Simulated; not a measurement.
The numbers below are computed, except where a source is named.
Task: Coulomb parameter of the 5f shell of the nobelium ion No3+ in the model configuration [Rn] 5f12 7s1, as a second difference U = [E(n + 1) + E(n - 1) - 2 E(n)] / (1)^2 with all orbitals relaxed. "Bare": the charge of the atom changes with n. "Screened": the 7s shell takes up the change at fixed total charge, which measures U(5f,5f) + U(7s,7s) - 2 U(5f,7s). Level of theory: scalar-relativistic Kohn-Sham, r2SCAN, spin-unpolarised, spherical densities, finite nucleus; meta-GGA in the generalised Kohn-Sham scheme; Fermi nuclear charge, rms radius 5.9 fm (estimated from 0.836 A^(1/3) + 0.57 fm) (a radial shooting solver on a logarithmic mesh with Libxc functionals). Estimate both.

Result: U(bare) = 17.186 eV, U(screened by 7s) = 4.938 eV, against the Slater integral F0(5f,5f) = 25.342 eV with frozen orbitals.

Time and hardware: 5 timed runs behind this took 0.17 to 0.19 s of wall time each (median 0.18 s), on one thread (processor not recorded).
